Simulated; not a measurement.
Start from `[CH3][GeH]([CH3])[C]#N` and change one atom or group to get `[CH3][GeH2][C]#N`.

PBE0-D4/def2-TZVP geometries, multiplicity 1.

Scalar relativity is left out up to krypton.

```json
{"property": "LUMO energy (ωB97M-V/def2-TZVPP) / eV", "`[CH3][GeH]([CH3])[C]#N`": "1.84"}
{"property": "size of the dipole moment (ωB97M-V/def2-TZVPP) / D", "`[CH3][GeH]([CH3])[C]#N`": "4.53"}
{"property": "HOMO–LUMO gap (PBE0/def2-TZVPP) / eV", "`[CH3][GeH]([CH3])[C]#N`": "9.10"}
{"property": "HOMO–LUMO gap (B3LYP/def2-TZVPP) / eV", "`[CH3][GeH]([CH3])[C]#N`": "8.61"}
{"property": "HOMO energy (PBE/def2-TZVPP) / eV", "`[CH3][GeH]([CH3])[C]#N`": "-7.76"}
{"property": "ideal-gas entropy at 298 K and 1 bar (rigid rotor, harmonic PBE0-D4/def2-TZVP) / J/(mol·K)", "`[CH3][GeH]([CH3])[C]#N`": "366"}
```

(1) Give the same properties after the change, and the shifts. (Estimate.)

Results:

(1) The calculation gave: 
```csv
property,`[CH3][GeH2][C]#N`,shift
LUMO energy (ωB97M-V/def2-TZVPP) / eV,1.59,-0.25
size of the dipole moment (ωB97M-V/def2-TZVPP) / D,4.32,-0.21
HOMO–LUMO gap (PBE0/def2-TZVPP) / eV,9.12,0.02
HOMO–LUMO gap (B3LYP/def2-TZVPP) / eV,8.62,0.01
HOMO energy (PBE/def2-TZVPP) / eV,-8.05,-0.29
"ideal-gas entropy at 298 K and 1 bar (rigid rotor, harmonic PBE0-D4/def2-TZVP) / J/(mol·K)",327,-39
```

The zero-point energy changes by -76.0 kJ/mol with -9 modes. Dipoles are sizes alone; their direction can turn.

B3LYP here is the variant with VWN-RPA as its local correlation; programs differ in this.

Positive LUMOs are unbound, so they and the gaps depend on the basis.

Wall-clock times of runs on species here (9 to 12 atoms): PBE0-D4/def2-TZVPP single point (2 runs), 3.7 to 4.7 s each; B97M-V/def2-TZVPP single point (2 runs), 8 to 12 s each; wB97M-V/def2-TZVPP single point (2 runs), 13 to 18 s each; PBE0-D4/def2-TZVP relaxation (2 runs), 23 s each; PBE0-D4/def2-TZVP vibrational analysis (2 runs), 3.5 to 4.5 min each. They ran on 2 to 4 threads (processor not recorded). The program was a development build.
